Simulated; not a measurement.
Values are calculated unless marked as measured or tabulated.
Species: Er LI. Configuration: [Ne] 3s2 3p5 4s1 (not the ground configuration).

Code: a radial shooting solver on a logarithmic mesh with Libxc functionals. Model: Dirac Kohn-Sham, PBEsol, spin-unpolarised, spherical densities, point nucleus; open shells are shared between the two j in proportion to 2j + 1.

Energy parts (Ry):
| part | energy |
|---|---|
| total | -21277.8798 |
| kinetic | 23937.4456 |
| electron-nucleus | -47517.0424 |
| Hartree | 2608.6700 |
| exchange-correlation | -306.9530 |

Orbitals (lengths in bohr, moments of r in powers of bohr; r(90%) holds 90 % of the orbital's charge):
orbital     occ.  eigenvalue (Ry)      <r^2>      <r>  r(90%)
1s1/2          2        -4465.281  0.0005679  0.02037  0.0369
2s1/2          2        -954.0202   0.008591  0.08506   0.132
2p1/2          2        -923.0605   0.006186  0.07076   0.117
2p3/2          4        -854.4573   0.007344  0.07780   0.126
3s1/2          2        -369.3613    0.04960   0.2084   0.304
3p1/2    1.66667        -357.7086    0.04483   0.1966   0.293
3p3/2    3.33333        -340.2567    0.04969   0.2073   0.307
3d3/2          0        -323.7708    0.03685   0.1785   0.273
3d5/2          0        -319.6346    0.03814   0.1819   0.277
4s1/2          1        -192.3953     0.1750   0.3942   0.556
4p1/2          0        -187.3463     0.1689   0.3856   0.550
4p3/2          0        -180.7293     0.1819   0.4004   0.570

The highest occupied level is 4s1/2 at -2617.7 eV. The configuration is held as typed, so some empty levels lie below it. Summed over all electrons, <r^2> = 0.5747 bohr^2, which gives a Langevin (diamagnetic) susceptibility term of -0.455 x 10^-6 cm^3/mol. The density falls to 0.001 e/bohr^3 at r = 0.88 bohr.

Cost: the run behind this took 0.06 s on one thread (processor not recorded).
